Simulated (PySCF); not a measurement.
## Finite-field polarisability of Kr²⁺ (krypton, charge +2)

[Ar] 3d10 4s2 4p4, high-spin 3P determinant. All numbers are calculated (PySCF 2.14, scalar relativity by spin-free X2C-1e, in x2c-TZVPPall with one added diffuse shell each of s, p, d type (7s6p5d1f, 57 functions)). Frozen: [Ar] 3d10. Energy changes in a uniform field (μhartree):

```csv
axis,F (au),HF,MP2,CCSD,CCSD(T)
x,0.0052,-100.349,-99.367,-99.066,-99.007
x,0.0104,-401.418,-397.489,-396.290,-396.052
y,0.0052,-99.679,-99.431,-99.193,-99.220
y,0.0104,-398.772,-397.779,-396.829,-396.937
```

By symmetry the remaining axis equals x.

(1) Derive α along x at CCSD(T) from the two fields.

(2) And the mean polarisability at each level?

Answers

(1) With ΔE = −αF²/2 − γF⁴/24, α = −(16 ΔE(F) − ΔE(2F))/(6F²) = 7.323 bohr³.

(2) The components xx, yy, zz at CCSD(T) are 7.323, 7.338, 7.323, the third axis being equal by symmetry to one of the two computed. Means: HF 7.406, MP2 7.351, CCSD 7.330, CCSD(T) 7.328 bohr³.
